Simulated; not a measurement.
Cl7+, configuration [Ne].

Calculated with a radial shooting solver on a logarithmic mesh with Libxc functionals: Dirac Kohn-Sham, PBEsol, spin-unpolarised, spherical densities, finite nucleus; Fermi nuclear charge, rms radius 3.3654 fm.

Energy parts (eV):
part                      energy
total                 -12129.476
kinetic                12196.744
electron-nucleus      -27525.621
Hartree                 3854.780
exchange-correlation    -655.379

Orbitals (lengths in bohr, moments of r in powers of bohr):
orbital,occ.,eigenvalue (eV),<1/r>,<r^2>,small-component weight
1s1/2,2,-2885.430,16.66,0.01115,3.66e-03
2s1/2,2,-382.9246,3.345,0.2288,5.85e-04
2p1/2,2,-324.1254,3.264,0.1968,5.65e-04
2p3/2,4,-322.3794,3.239,0.1989,5.61e-04

The highest occupied level is 2p3/2 at -322.38 eV. Summed over all electrons, <r^2> = 1.669 bohr^2, which gives a Langevin (diamagnetic) susceptibility term of -1.32 x 10^-6 cm^3/mol. The electron density at the nucleus is 3562 e/bohr^3.

The calculation behind this took 0.06 s on one thread (processor not recorded).
